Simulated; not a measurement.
The numbers below are computed, except where a source is named.
Ionisation ladder of selenium, from Se to Se21+. Each ion is in the ground configuration listed by NIST, and IE = E(next ion) - E(this ion). Level of theory: non-relativistic Kohn-Sham, LDA (Slater exchange, Perdew-Wang correlation), spin-unpolarised, spherical densities, point nucleus (a radial shooting solver on a logarithmic mesh with Libxc functionals).

species      configuration  E (hartree)  IE, Delta-SCF (eV)  <r> HOMO (bohr)  IE, NIST (eV)       kind  error (eV)
Se       [Ar] 3d10 4s2 4p4  -2398.09766              11.029             2.30          9.752       exp.      +1.276
Se+      [Ar] 3d10 4s2 4p3  -2397.69236              20.552             2.12          21.20       exp.      -0.644
Se2+     [Ar] 3d10 4s2 4p2  -2396.93710              31.110             1.99          31.70       exp.      -0.587
Se3+     [Ar] 3d10 4s2 4p1  -2395.79381              42.481             1.88         42.947       exp.      -0.466
Se4+         [Ar] 3d10 4s2  -2394.23266              68.025             1.61           68.3  semi-emp.      -0.275
Se5+         [Ar] 3d10 4s1  -2391.73278              81.650             1.55          81.83       exp.      -0.180
Se6+             [Ar] 3d10  -2388.73221              156.86            0.612         155.33       exp.        +1.5
Se7+              [Ar] 3d9  -2382.96768              189.88            0.590            184     theory        +5.9
Se8+              [Ar] 3d8  -2375.98967              224.85            0.571            219     theory        +5.8
Se9+              [Ar] 3d7  -2367.72664              261.68            0.553            255     theory        +6.7
Se10+             [Ar] 3d6  -2358.11012              300.30            0.537            291     theory        +9.3
Se11+             [Ar] 3d5  -2347.07412              340.67            0.522            343     theory        -2.2
Se12+             [Ar] 3d4  -2334.55476              382.72            0.509            383     theory        -0.3
Se13+             [Ar] 3d3  -2320.48998              426.42            0.496            426     theory        +0.4
Se14+             [Ar] 3d2  -2304.81935              471.72            0.484            473     theory        -1.3
Se15+             [Ar] 3d1  -2287.48407              518.57            0.473            517     theory        +1.6
Se16+                 [Ar]  -2268.42686              650.96            0.507            651  semi-emp.        +0.5
Se17+         [Ne] 3s2 3p5  -2244.50469              695.87            0.500            693  semi-emp.        +2.5
Se18+         [Ne] 3s2 3p4  -2218.93203              741.53            0.494            740  semi-emp.        +1.7
Se19+         [Ne] 3s2 3p3  -2191.68145              787.87            0.488            798  semi-emp.       -10.1
Se20+         [Ne] 3s2 3p2  -2162.72777              834.81            0.481            846  semi-emp.       -11.0
Se21+         [Ne] 3s2 3p1  -2132.04921              882.18            0.476            887  semi-emp.        -4.8

Reference values: NIST Atomic Spectra Database (exp. = measured, semi-emp. = semi-empirical, theory = theoretical value adopted there). Errors are taken from the NIST values before rounding. The ionisation energy per charge of the ion left behind rises most, in proportion, at Se6+ ([Ar] 3d10), from 13.608 to 22.409 eV. Against the entries that are not theoretical the mean signed error is +0.4 % and the largest +13.1 %. Spin polarisation and multiplet splitting are left out, so open shells lie too high by an amount that depends on their filling.

Beside tabulated values, note that spin-unpolarised runs miss the spin-polarisation part of the exchange energy of open shells.

Run times: 23 timed runs behind this took 0.04 to 0.09 s of wall time each (median 0.06 s), on one thread (processor not recorded).
